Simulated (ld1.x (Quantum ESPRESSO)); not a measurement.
## Scattering properties, TM potential for C

ld1.x (Quantum ESPRESSO) 7.5 input, shortened:

```
&input
   title='C', zed=6., rel=1, dft='PBE', iswitch=3,
   config='[He] 2s2 2p2'
 /
 &inputp
   pseudotype=2, tm=.true., lloc=0,
   nlcc=.false.
 /
2
2P  2  1   2.00   0.00  2.50  2.50  0.0
2S  1  0   2.00   0.00  1.00  1.00  0.0
 &test
   configts(1)='2s2 2p2'
 /
```

The phase is arctan(r·u′/u) with u = r·R(r), unwrapped; energies in Ry, scanned from -3 to 5 Ry. A pole is an energy at which the radial function vanishes at the test radius. The pseudo phase is shifted by a multiple of π to meet the all-electron one at the reference energy, and phase errors are pseudo minus all-electron; the curves can meet again beyond the range given. Levels narrower than the energy grid can be missing from the lists of poles.

| channel | radius (bohr) | reference energy (Ry) | poles, all-electron | poles, pseudo | unbroken range about the reference energy with phases within 0.05 rad | phase error 1 Ry above the reference energy (rad) |
| --- | --- | --- | --- | --- | --- | --- |
| s | 2.69 | -1.01 | -0.72, 4.45 | -0.72, 4.38 | the whole range | -0.001 |
| p | 2.69 | -0.39 | -0.03, 4.30 | -0.03, 5.00 | below 1.1 | +0.013 |

Phases in the s channel:

```json
{"E (Ry)": "-3.00", "all-electron": "1.326", "pseudo": "1.326"}
{"E (Ry)": "-2.76", "all-electron": "1.310", "pseudo": "1.310"}
{"E (Ry)": "-2.52", "all-electron": "1.291", "pseudo": "1.290"}
{"E (Ry)": "-2.28", "all-electron": "1.264", "pseudo": "1.264"}
{"E (Ry)": "-2.04", "all-electron": "1.227", "pseudo": "1.227"}
{"E (Ry)": "-1.80", "all-electron": "1.167", "pseudo": "1.167"}
{"E (Ry)": "-1.56", "all-electron": "1.047", "pseudo": "1.047"}
{"E (Ry)": "-1.32", "all-electron": "0.673", "pseudo": "0.672"}
{"E (Ry)": "-1.08", "all-electron": "-0.836", "pseudo": "-0.836"}
{"E (Ry)": "-0.84", "all-electron": "-1.469", "pseudo": "-1.469"}
{"E (Ry)": "-0.60", "all-electron": "-1.637", "pseudo": "-1.637"}
{"E (Ry)": "-0.36", "all-electron": "-1.723", "pseudo": "-1.724"}
{"E (Ry)": "-0.12", "all-electron": "-1.787", "pseudo": "-1.787"}
{"E (Ry)": "0.12", "all-electron": "-1.846", "pseudo": "-1.846"}
{"E (Ry)": "0.36", "all-electron": "-1.910", "pseudo": "-1.911"}
{"E (Ry)": "0.60", "all-electron": "-1.991", "pseudo": "-1.993"}
{"E (Ry)": "0.84", "all-electron": "-2.104", "pseudo": "-2.108"}
{"E (Ry)": "1.08", "all-electron": "-2.283", "pseudo": "-2.289"}
{"E (Ry)": "1.32", "all-electron": "-2.590", "pseudo": "-2.605"}
{"E (Ry)": "1.56", "all-electron": "-3.102", "pseudo": "-3.128"}
{"E (Ry)": "1.80", "all-electron": "-3.672", "pseudo": "-3.697"}
{"E (Ry)": "2.04", "all-electron": "-4.051", "pseudo": "-4.068"}
{"E (Ry)": "2.28", "all-electron": "-4.265", "pseudo": "-4.277"}
{"E (Ry)": "2.52", "all-electron": "-4.393", "pseudo": "-4.402"}
{"E (Ry)": "2.76", "all-electron": "-4.477", "pseudo": "-4.484"}
{"E (Ry)": "3.00", "all-electron": "-4.537", "pseudo": "-4.543"}
{"E (Ry)": "3.24", "all-electron": "-4.582", "pseudo": "-4.587"}
{"E (Ry)": "3.48", "all-electron": "-4.617", "pseudo": "-4.622"}
{"E (Ry)": "3.72", "all-electron": "-4.646", "pseudo": "-4.651"}
{"E (Ry)": "3.96", "all-electron": "-4.670", "pseudo": "-4.675"}
{"E (Ry)": "4.20", "all-electron": "-4.692", "pseudo": "-4.697"}
{"E (Ry)": "4.44", "all-electron": "-4.712", "pseudo": "-4.717"}
{"E (Ry)": "4.68", "all-electron": "-4.730", "pseudo": "-4.736"}
{"E (Ry)": "4.92", "all-electron": "-4.747", "pseudo": "-4.754"}
```

The calculation behind this took 0.86 s (wall time) on one thread (processor not recorded).
